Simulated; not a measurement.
Values are calculated unless marked as measured or tabulated.
Task: The mean radii <r> (bohr) of the occupied orbitals of an atom or ion are listed with their occupations. Code: a radial shooting solver on a logarithmic mesh with Libxc functionals. Model: scalar-relativistic Kohn-Sham, SCAN, spin-polarised, spherical densities, finite nucleus; meta-GGA in the generalised Kohn-Sham scheme; Fermi nuclear charge, rms radius of each element as measured or else 0.836 A^(1/3) + 0.57 fm.

orbital  occ.      <r>
1s up       1  0.01456
1s down     1  0.01456
2s up       1  0.06118
2s down     1  0.06118
2p up       3  0.05639
2p down     3  0.05639
3s up       1   0.1577
3s down     1   0.1577
3p up       3   0.1610
3p down     3   0.1610
3d up       5   0.1464
3d down     5   0.1464
4s up       1   0.3437
4s down     1   0.3437
4p up       3   0.3683
4p down     3   0.3683
4d up       5   0.3841
4d down     5   0.3841
4f up       7   0.3878
4f down     7   0.3878
5s down     1   0.7331
5s up       1   0.7330
5p down     3   0.8256
5p up       3   0.8255
5d up       5   0.9955
5d down     5   0.9957
6s down     1    1.687
6s up       1    1.683
6p down     3    2.070
6p up       3    2.101
7s up       1    4.314
5f up       1    15.59

Name the element and its charge. Open shells, if any, are filled with parallel spins first.

Result: Z = 88, radium, charge 0: Ra in [Rn] 7s1 5f1. The 1s radius gives Z: for a bare nucleus <r> = (2 gamma + 1)/(2Z) with gamma = sqrt(1 - (Z/c)^2), 0.01439 bohr for Z = 88, and screening makes it slightly larger (0.01456 here). The occupations add up to 88, and the charge is Z minus that.

Timing: the calculation behind this took 1.2 s of wall time on one thread (processor not recorded).
